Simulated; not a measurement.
Reactions of `[SiH3][GeH3]`.

Isolated molecules relaxed with PBE0-D4/def2-TZVP; ΔE leaves out vibrations. CBS: MP2 limit from def2 TZ/QZ plus the TZ coupled-cluster correction, frozen cores. This one scheme is used for every species, atoms too. Functionals use def2-TZVPP. Open shells (•) are unrestricted, without spin–orbit coupling. For Ge, Se outer-core shells are correlated without core-valence functions, so the limit isn't a true one: a few kJ/mol of doubt a bond, and 10 to 20 or more in all where bonds break to atoms. Scalar relativity is left out up to krypton. Each species was taken in one conformer, which may not be the lowest. Close contacts that the SMILES don't draw, and that count in the energies: Al···N 2.27 Å in `BNC[CH2][AlH2]`.

| reaction | ωB97X-V (kJ/mol) | HF/CBS(def2) (kJ/mol) | CCSD(T)/CBS(def2) (kJ/mol) |
| --- | --- | --- | --- |
| `[SiH3][GeH3]` → H• + `[SiH2][GeH3]`• | 395 | 309 | 396 |
| `[SiH3][GeH3]` + `C=C[SiH](N)CC` → `CC[SiH](N)[SiH3]` + `C=[CH][GeH3]` | 40 | 43 | 40 |
| `[SiH3][GeH3]` + `B[SiH2]O` → `B[SiH](O)[SiH3]` + GeH₄ | 12 | 21 | 15 |
| `[SiH3][GeH3]` + `C[SeH]` → `C[Se][SiH3]` + GeH₄ | -41 | -47 | -43 |
| `[SiH3][GeH3]` + `BNC[CH2][AlH2]` → `[AlH2][CH2][CH2][GeH3]` + `BN[SiH3]` | -34 | -62 | -42 |
| `[SiH3][GeH3]` + `[SiH3][SiH2][GeH2][GeH2][SiH2][SiH3]` → `[SiH3][SiH2][GeH2][GeH2][GeH2][SiH3]` + `[SiH3][SiH3]` | -13 | -16 | -15 |
| `[SiH3][GeH3]` + `C[O][Ge]([CH3])([OH])[OH]` → `[CH3][Ge]([OH])([OH])[GeH3]` + `CO[SiH3]` | -35 | -41 | -39 |

Largest T1 diagnostic: 0.014, for `B[SiH](O)[SiH3]`.

Wall-clock times of runs on species here (5 to 20 atoms): PBE0-D4/def2-TZVPP single point (19 runs), 0.7 to 13 s each on 2 to 6 threads, plus one NVIDIA H100 GPU for 6 of the runs; PBE0-D4/def2-TZVP vibrational analysis (12 runs), 17 s to 4 min each on 2 to 4 threads, plus one NVIDIA H100 GPU for one of the runs. They ran on various AMD EPYC and Arm Neoverse processors (where recorded). Some hosts and some GPUs were shared, and the program was a development build.
